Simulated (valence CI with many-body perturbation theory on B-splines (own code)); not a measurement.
Level structure of Fl XLIII

Computed by configuration interaction combined with many-body perturbation theory (CI+MBPT): four valence electrons over a frozen Dirac-Fock core [Xe] 4f14, radial functions for each j: 9 s, 9 p, 10 d, 8 f, 5 g, 3 h, 1 i, with the one-electron correlation potential Σ1 (screened to all orders), the two-electron term Σ2, the three-electron term Σ3, Breit, model QED; selected single and double excitations, second order for the rest (own B-spline code, finite nucleus).

The last digits are not significant, and no measured levels were compared; by estimate large intervals hold to a few tenths of a per cent, small ones and those within an open d or f shell to about a per cent. The list stops below the first excitations out of the core. Only levels of the ground parity were solved; by the run's estimate the other parity begins above the list, which can be wrong where configurations are misplaced. The start configuration was taken from a lighter ion of the sequence.

Levels 1 to 25 of 25, with energies above the lowest level, (5d3/2^4) J=0. "Leading %" is the weight of the configuration and term that name the level; weights of strongly mixed levels are sums over their largest components and can fall short. In the jj column 3d3/2^4 stands for four electrons in 3d with j = 3/2.

| No. | Configuration | Term | J | E (cm⁻¹) | Leading % | Second component | g | Leading jj |
| --- | --- | --- | --- | --- | --- | --- | --- | --- |
| 1 | 5d4 | 3P | 0 | 0 | 61 | 23 % 5d4 5D |  | 5d3/2^4 (99 %) |
| 2 | 5d4 | 5D | 1 | 335780 | 53 | 47 % 5d4 3P | 1.497 | 5d3/2^3 5d5/2 (100 %) |
| 3 | 5d4 | 3F | 4 | 371160 | 27 | 26 % 5d4 1G | 1.054 | 5d3/2^3 5d5/2 (100 %) |
| 4 | 5d4 | 5D | 2 | 379310 | 24 | 21 % 5d4 1D | 1.175 | 5d3/2^3 5d5/2 (98 %) |
| 5 | 5d4 | 3F | 3 | 387090 | 32 | 20 % 5d4 3G | 1.095 | 5d3/2^3 5d5/2 (99 %) |
| 6 | 5d4 | 5D | 2 | 694180 | 61 | 15 % 5d4 3P | 1.350 | 5d3/2^2 5d5/2^2 (99 %) |
| 7 | 5d4 | 5D | 0 | 696140 | 68 | 24 % 5d4 1S |  | 5d3/2^2 5d5/2^2 (99 %) |
| 8 | 5d4 | 3H | 4 | 706580 | 40 | 31 % 5d4 5D | 1.136 | 5d3/2^2 5d5/2^2 (99 %) |
| 9 | 5d4 | 5D | 3 | 709510 | 47 | 26 % 5d4 3G | 1.199 | 5d3/2^2 5d5/2^2 (98 %) |
| 10 | 5d4 | 3H | 5 | 721790 | 65 | 34 % 5d4 3G | 1.087 | 5d3/2^2 5d5/2^2 (100 %) |
| 11 | 5d4 | 1I | 6 | 732440 | 56 | 43 % 5d4 3H | 1.068 | 5d3/2^2 5d5/2^2 (100 %) |
| 12 | 5d4 | 3D | 1 | 733760 | 46 | 37 % 5d4 3P | 1.030 | 5d3/2^2 5d5/2^2 (99 %) |
| 13 | 5d4 | 3F | 3 | 740620 | 45 | 24 % 5d4 3G | 1.044 | 5d3/2^2 5d5/2^2 (99 %) |
| 14 | 5d4 | 3G | 4 | 746140 | 50 | 41 % 5d4 1G | 1.036 | 5d3/2^2 5d5/2^2 (99 %) |
| 15 | 5d4 | 3F | 2 | 748670 | 35 | 29 % 5d4 3P | 1.068 | 5d3/2^2 5d5/2^2 (99 %) |
| 16 | 5d4 | 3F | 2 | 782080 | 55 | 27 % 5d4 3P | 0.962 | 5d3/2^2 5d5/2^2 (99 %) |
| 17 | 5d4 | 3F | 4 | 795030 | 64 | 31 % 5d4 1G | 1.173 | 5d3/2^2 5d5/2^2 (99 %) |
| 18 | 5d4 | 1D | 2 | 829770 | 53 | 22 % 5d4 3P | 1.081 | 5d3/2^2 5d5/2^2 (98 %) |
| 19 | 5d4 | 1S | 0 | 876120 | 59 | 41 % 5d4 3P |  | 5d3/2^2 5d5/2^2 (97 %) |
| 20 | 5d4 | 5D | 4 | 1066900 | 44 | 23 % 5d4 3H | 1.187 | 5d3/2 5d5/2^3 (99 %) |
| 21 | 5d4 | 3F | 3 | 1068700 | 38 | 38 % 5d4 5D | 1.241 | 5d3/2 5d5/2^3 (99 %) |
| 22 | 5d4 | 3D | 1 | 1081900 | 42 | 30 % 5d4 3P | 1.076 | 5d3/2 5d5/2^3 (99 %) |
| 23 | 5d4 | 3G | 5 | 1089500 | 65 | 34 % 5d4 3H | 1.138 | 5d3/2 5d5/2^3 (100 %) |
| 24 | 5d4 | 3H | 6 | 1092500 | 56 | 43 % 5d4 1I | 1.090 | 5d3/2 5d5/2^3 (100 %) |
| 25 | 5d4 | 3F | 2 | 1108100 | 45 | 35 % 5d4 3P | 1.054 | 5d3/2 5d5/2^3 (99 %) |

The ionisation energy to 5d3 2D_3/2 of the next ion comes out as 1618.2 eV. All 25 levels together are meant to be complete up to 1108200 cm⁻¹.

Timing: the calculation behind this took 2.4 min (wall time) on one thread of Arm Neoverse V1. The host was shared with other jobs, which can slow a run.
